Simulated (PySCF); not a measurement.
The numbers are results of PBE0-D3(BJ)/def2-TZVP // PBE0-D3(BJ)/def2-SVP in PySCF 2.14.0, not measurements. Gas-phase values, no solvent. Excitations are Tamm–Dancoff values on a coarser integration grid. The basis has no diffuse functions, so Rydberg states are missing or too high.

Reference species (SMILES): `c1c2[se]ccc2ccc1` (neutral, multiplicity 1).

* **brightest of the four lowest singlets (TDA)**: 4.61 eV
* **HOMO–LUMO gap**: 5.32 eV
* **T1 excitation (TDA)**: 3.31 eV
* **S1–T1 gap (TDA)**: 1.30 eV

Changed species: `c1ccc2occc2c1` (E = O; the reference has E = [Se]).

**Question.** Give the shifts of the brightest of the four lowest singlets (TDA), HOMO–LUMO gap, T1 excitation (TDA) and S1–T1 gap (TDA).

**Answer.** the brightest of the four lowest singlets (TDA) increases by 1.78 eV, to 6.39 eV; the HOMO–LUMO gap goes up by 0.46 eV, to 5.78 eV; the T1 excitation (TDA) rises by 0.21 eV, to 3.52 eV; the S1–T1 gap (TDA) increases by 0.29 eV, to 1.59 eV.
